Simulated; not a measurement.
The numbers below are computed, except where a source is named.
All-electron atom: Rn4+ in [Hg] 6p2. Code: a radial shooting solver on a logarithmic mesh with Libxc functionals. Model: Dirac Kohn-Sham, BLYP, spin-unpolarised, spherical densities, finite nucleus; open shells fill j = l - 1/2 first; Fermi nuclear charge, rms radius 5.6915 fm.

Normalised radial functions P(r) = r R(r) (large component), r in bohr:

```
   r/bohr * 5p1/2, o 6s1/2 (the largest magnitude, 1.33, reaches the edge; | marks zero, & curves that meet)
0.0005824                             *o
0.0006835                             *o
0.0007957                             *o
0.0009337                             *o
 0.001087                             *o
 0.001276                             *o
 0.001485                             *o
 0.001743                             |&
 0.002029                             |*o
 0.002381                             |*o
 0.002772                             |*o
 0.003253                             |*o
 0.003786                             |*o
 0.004443                             | &
 0.005173                             | &
  0.00607                             | &
 0.007067                             | o*
 0.008293                             | o*
 0.009655                             | o *
  0.01133                             | o *
  0.01319                             |o   *
  0.01548                             o     *
  0.01816                             o      *
  0.02115                            o|      *
  0.02481                           o |      *
  0.02889                          o  |       *
   0.0339                          o  |      *
  0.03947                          o  |     *
  0.04631                          o  |   *
  0.05392                           o | *
  0.06327                           *o|
  0.07366                        *    |o
  0.08644                     *       | o
   0.1006                   *         |   o
   0.1181                   *         |    o
   0.1375                     *       |   o
   0.1613                          *  | o
   0.1878                            o|  *
   0.2204                         o   |         *
   0.2566                       o     |             *
   0.3011                       o     |              *
   0.3505                         o   |         *
   0.4113                             |o*
   0.4827                    *        |     o
    0.562          *                  |        o
   0.6595    *                        |         o
   0.7677  *                          |      o
   0.9009     *                       o
    1.049          *           o      |
    1.231               o *           |
    1.433           o          *      |
    1.681           o             *   |
    1.958             o             * |
    2.297                 o          *|
    2.674                     o       *
    3.138                        o    *
    3.653                           o *
    4.287                            o*
    4.991                             &
    5.857                             &
    6.819                             &
    8.002                             &
    9.315                             &
    10.93                             &
```

5p1/2: eigenvalue -193.87 eV, 3 radial nodes at r = 0.0587, 0.174, 0.421 bohr, <r> = 0.811 bohr, 90 % of the charge inside 1.16 bohr. 6s1/2: eigenvalue -60.890 eV, 5 radial nodes at r = 0.0173, 0.0703, 0.181, 0.403, 0.903 bohr, <r> = 1.75 bohr, 90 % of the charge inside 2.49 bohr.

Run time: the calculation behind this took 0.23 s of wall time on one thread (processor not recorded).
